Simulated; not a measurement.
Cost and result for the atomization energy of `O[SiH]([GaH2])CF` (11 atoms, 10 bonds).

Cartesian coordinates in Å:
```
O -1.5966 -0.7857 1.2428
Si -0.2472 0.0783 0.8239
Ga -0.5340 1.5717 -1.0439
C 1.0003 -0.9596 -0.1921
F 0.9463 -0.4068 -1.5086
H -1.5826 -1.2440 2.0840
H 0.4421 0.5172 2.0756
H -1.7062 1.3711 -2.0680
H 0.4922 2.7427 -1.2608
H 0.7469 -2.0179 -0.2878
H 2.0387 -0.8669 0.1348
```

Charge 0, multiplicity 1. Correlated methods include outer-core shells of Ga, which these sets cover unevenly. Scalar relativity is left out up to krypton. The geometry is a stationary point of PBE0-D4/def2-TZVP. It is one conformer, not always the lowest. Program: an electronic-structure code. All runs use 4 threads of an Arm Neoverse V2 on a shared host. Times are those of one run each, without the atoms' runs, and a repeat can differ threefold. Electronic energies, without spin–orbit coupling; frozen cores. CCSD(T)/CBS adds CCSD(T) − MP2 in def2-TZVPP to the MP2 limit, and its time is that of the two runs behind it. T1 = 0.013. With those shells the extrapolation isn't a true limit. HSE06 is the plane-wave form, built on full-range PBE exchange.

CCSD(T)/CBS is a level of theory with its own doubt, some kJ/mol a heavy atom from the limit and from the frozen cores, so smaller differences don't rank the functionals.

```
                             level  functions  wall time  atomization (kcal/mol)  difference from CCSD(T)/CBS  per bond
            LDA (SPW92)/def2-TZVPP        267      1.5 s                   980.5                        123.3      12.3
                BLYP-D4/def2-TZVPP        267      2.5 s                   847.0                        -10.2      -1.0
              revPBE-D4/def2-TZVPP        267      2.6 s                   840.3                        -16.9      -1.7
   PBE-D4/def2-TZVPP (with forces)        267      3.1 s                   862.4                          5.2       0.5
               HSE06-D4/def2-TZVPP        267      4.7 s                   847.7                         -9.5      -1.0
r2SCAN-D4/def2-TZVPP (with forces)        267        6 s                   856.9                         -0.3       0.0
                 B2PLYP/def2-TZVPP        267        8 s                   841.4                        -15.8      -1.6
                ωB97X-V/def2-TZVPP        267       11 s                   859.4                          2.2       0.2
                  CCSD(T)/def2-SVP        122       12 s                   797.6                        -59.6      -6.0
                 B97M-V/def2-TZVPP        267       14 s                   857.8                          0.6       0.1
                    MP2/def2-QZVPP        510       30 s                   860.4                          3.2       0.3
                CCSD(T)/def2-TZVPP        267    5.5 min                   835.5                        -21.7      -2.2
                 CCSD(T)/CBS(def2)          –      6 min                   857.2                          0.0       0.0
```

From PBE to PBE0 (25 % exact exchange), in def2-TZVPP and without D4, the atomization energy moves by −14.3 kcal/mol: exact exchange takes away binding that semilocal exchange gives to molecules. Leaving LDA and LC-ωPBE aside and taking each functional with its dispersion term where it has one, the values, not all of them listed here, spread over 36.9 kcal/mol, from BHLYP-D4 to PBE-D4. LDA lies +123.8 kcal/mol from PBE without D4, its usual overbinding. The D4 term adds +9.4 kcal/mol with B3LYP and +4.9 kcal/mol with PBE0; it sums over pairs of atoms, weighted by their polarisabilities, and B3LYP, whose exchange is more repulsive, gets the larger term.

B3LYP here is the variant with VWN-RPA as its local correlation; programs differ in this.
